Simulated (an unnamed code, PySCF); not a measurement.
The unnamed code was given this input:
Unnamed-code input:
```yaml
crystal:
  periodic: [false, false, false]
  atoms:
    - {symbol: I, position_ang: [2.30364663, -0.96409997, 0.05148080]}
    - {symbol: Ge, position_ang: [0.00000000, 0.00000000, 0.00000000]}
    - {symbol: I, position_ang: [-1.98717143, -1.51324802, -0.01252948]}
    - {symbol: I, position_ang: [-0.31647520, 2.47734799, -0.03895132]}
basis:
  gaussian:
    orbitals: def2-SVP
hamiltonian:
  xc: pbe
total_charge: 1
accuracy: high
```

Q: Write the same job for PySCF.

A: One answer among several that fit: 
```python
from pyscf import gto, scf, dft

mol = gto.Mole()
mol.atom = '''
    I     2.303647   -0.964100    0.051481
    Ge    0.000000    0.000000    0.000000
    I    -1.987171   -1.513248   -0.012529
    I    -0.316475    2.477348   -0.038951
'''
mol.basis = 'def2-svp'
mol.ecp = {'I': 'def2-svp'}
mol.charge = 1
mol.spin = 0
mol.verbose = 4
mol.build()

mf = dft.RKS(mol)
mf.xc = 'pbe'
mf.grids.atom_grid = (99, 590)
mf.grids.prune = None
mf.kernel()
```

Both were run: the unnamed code gave -2969.322275 Eh and PySCF -2969.322278 Eh, 0.003 mEh apart.
